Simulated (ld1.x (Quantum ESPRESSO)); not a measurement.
## chromium: PAW pseudisation with PBE, scalar-relativistic reference atom.

- Element: chromium (Cr)
- Generator: ld1.x (Quantum ESPRESSO) 7.5
- Type: PAW
- Functional: PBE
- Relativity: scalar-relativistic
- Frozen core: [Ne]
- Valence charge: 14
- Reference configuration: 3s2 3p6 3d5 4s1 4p0
- Partial waves: 3s (bound): rcut 1.20, rcutus 1.35 bohr; 4s (bound): rcut 1.20, rcutus 1.35 bohr; 3p (bound): rcut 1.55, rcutus 1.80 bohr; 4p (bound, empty): rcut 1.55, rcutus 1.80 bohr; 3d (bound): rcut 1.65, rcutus 2.10 bohr; 3d channel at 2.35 Ry: rcut 1.65, rcutus 2.10 bohr
- Local potential: all-electron potential smoothed inside 1.25 bohr (lloc = -1)
- Core correction: a·sin(br)/r model core, default radius (ld1.x builds one for every PAW set, though the input has nlcc=.false.)
- Augmentation charge: GAUSS, radius 0.90 bohr

**Question.** Does the generator finish with these settings?

**Answer.** Yes, a potential is produced and its reference levels are reproduced.

**Question.** Is the overlap operator S = 1 + Σ q|β⟩⟨β| positive definite (Bessel basis up to 400 Ry)?

**Answer.** No: its lowest eigenvalue is -5.375, in the p channel, so the generalised eigenproblem breaks down once the basis is large enough.

Its largest configuration-test error is -14 meV (3s2 3p6 3d4 4s0 4p0). Test run stopped at test 4 of 7 (negative rho).

The ghost test of this file was not conclusive. Its overlap operator is not positive definite in a basis up to 400 Ry (lowest eigenvalue p -5.38), so the file is unfit for use: the generalised eigenproblem breaks down once the basis is large enough, and its test numbers describe a broken file.

Time and hardware: the run behind this took 2.4 s of wall time on one thread (processor not recorded).
